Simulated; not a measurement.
Frontier orbitals of CH$_{6}$BClSi (`B[SiH](C)Cl`).

```
atom   x (Å)   y (Å)   z (Å)
  B1  -1.685  -0.513   0.597
 Si2   0.262  -0.056   0.568
  C3   1.086   0.170  -1.085
 Cl4   0.020   1.809   1.477
  H5  -2.185  -1.038   1.547
  H6  -2.401  -0.145  -0.288
  H7   1.136  -0.858   1.465
  H8   0.484   0.810  -1.733
  H9   2.074   0.620  -0.969
 H10   1.209  -0.799  -1.578
```

Total charge 0; spin multiplicity 1. The geometry is a stationary point of PBE0-D4/def2-TZVP. Basis def2-TZVPP.

Orbital energies of one run (eV). Highest occupied ones, from the top: -6.86, -7.48, -8.31, -8.45, -9.08, -9.28, -10.27, -10.46, -11.69, -13.39, -17.49, -20.45, -94.38, -94.41. Empty: -3.73, -0.23, 0.00, 0.81, 1.00, 1.18.

Which functional gave them?
A. ωB97X-V
B. LDA (SPW92)
C. r2SCANh
D. PBE0

B. HOMO energies: LDA (SPW92) -6.86, PBE0 -8.00, r2SCANh -7.50, ωB97X-V -10.35 eV.

Wall-clock times of runs on this molecule (10 atoms): PBE0-D4/def2-TZVPP single point, 4.1 s; PBE0-D4/def2-TZVP vibrational analysis, 2.7 min. They ran on 2 threads of Arm Neoverse V2. The hosts were shared with other jobs. The program was a development build.
